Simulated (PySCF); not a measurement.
CBrF₃.
SMILES: `FC(F)(F)Br`

The calculation used PySCF, PBE0-D3(BJ)/def2-SVP geometry optimisation, gas phase.

Take the most abundant isotopes and a rigid rotor. 

**Question.** Give the principal moments of inertia and the rotational constants in MHz.

**Answer.** Ia = 87.38, Ib = 241.03, Ic = 241.10 u·Å²; 505379 MHz·u·Å²/I gives A = 5784, B = 2097, C = 2096 MHz.

**Question.** What kind of rotor is it?

**Answer.** A prolate symmetric top, as the point group C3v requires two equal moments; the computed ones differ by 0.03 % because the geometry is symmetric only within the optimiser's tolerance; Ray's κ = -1.000.

**Question.** Where do the R-branch lines fall?

**Answer.** The dipole of 0.29 D lies along the symmetry axis, so ΔK = 0 and J+1 ← J falls at 2B(J+1) for every K: 4.19 GHz, 8.39 GHz, 12.58 GHz, 16.77 GHz, 20.96 GHz for J = 0 to 4.

**Question.** Estimate the classical rotational partition function at 10 K, 25 K and 200 K.

**Answer.** Point group C3v, symmetry number σ = 3; q = (√π/σ)·√((kT/h)³/(ABC)), k/h = 20836.6 MHz/K: 352 at 10 K, 1390 at 25 K, 31500 at 200 K.

Whether it is a minimum is left open (no frequencies). No vibrational averaging or centrifugal distortion is included, and the geometry carries the error of its method.

Time and hardware: the PBE0-D3(BJ)/def2-SVP geometry optimisation behind this (5 atoms in its input) took 11 s of wall time on one thread of Arm Neoverse V1, with a peak memory of 0.36 GiB. The host was shared, so the time is rough.
